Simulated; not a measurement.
Species: Bi. Configuration: [Hg] 6p3.

Method: scalar-relativistic Kohn-Sham, exchange-only PBE, spin-polarised, spherical densities, point nucleus; open shells are filled with parallel spins first (spin-orbit coupling, left out, can overturn this in heavy ions); computed with a radial shooting solver on a logarithmic mesh with Libxc functionals.

Energy parts (eV):
part                   energy
total              -585745.76
kinetic             664826.83
electron-nucleus  -1464739.02
Hartree             224764.67
exchange            -10598.25

Orbitals (lengths in bohr, moments of r in powers of bohr):
orbital	occ.	eigenvalue (eV)	<r^4>	<r>
1s up	1	-90689.26	3.322e-07	0.01578
1s down	1	-90689.23	3.322e-07	0.01578
2s up	1	-16293.16	0.00004771	0.06646
2s down	1	-16293.16	0.00004771	0.06646
2p up	3	-13933.69	0.00003998	0.06054
2p down	3	-13933.67	0.00003998	0.06054
3s up	1	-3931.753	0.001708	0.1716
3s down	1	-3931.736	0.001708	0.1716
3p up	3	-3257.902	0.001919	0.1737
3p down	3	-3257.882	0.001919	0.1737
3d up	5	-2582.186	0.001474	0.1575
3d down	5	-2582.169	0.001474	0.1575
4s up	1	-901.1870	0.03699	0.3770
4s down	1	-901.1576	0.03699	0.3770
4p up	3	-680.4793	0.04989	0.4026
4p down	3	-680.4470	0.04988	0.4026
4d up	5	-428.5529	0.06654	0.4225
4d down	5	-428.5161	0.06652	0.4225
4f up	7	-151.1391	0.1042	0.4411
4f down	7	-151.0966	0.1041	0.4411
5s up	1	-156.4868	0.8567	0.8308
5s down	1	-156.4016	0.8558	0.8308
5p up	3	-94.5364	1.526	0.9487
5p down	3	-94.4475	1.515	0.9479
5d up	5	-25.9360	5.544	1.244
5d down	5	-25.5835	5.144	1.229
6s up	1	-14.2421	46.87	2.200
6s down	1	-12.3734	44.41	2.159
6p up	3	-4.6355	216.1	3.095
6p down	0	-2.4329	291.0	3.220

The highest occupied level is 6p up at -4.636 eV. The density falls to 0.001 e/bohr^3 at r = 4.81 bohr. Summed over all electrons, <r^2> = 76.83 bohr^2, which gives a Langevin (diamagnetic) susceptibility term of -60.9 x 10^-6 cm^3/mol. For comparison, the ionisation energy in NIST's Atomic Spectra Database is 7.286 eV (measured). In exact Kohn-Sham theory the highest level is minus the ionisation energy, but local and semilocal functionals leave it too shallow, through self-interaction and a potential that decays too fast; potentials with the right tail come closer. Spin moment in Bohr magnetons: 3.

Cost: the run behind this took 0.3 s of wall time on one thread (processor not recorded).
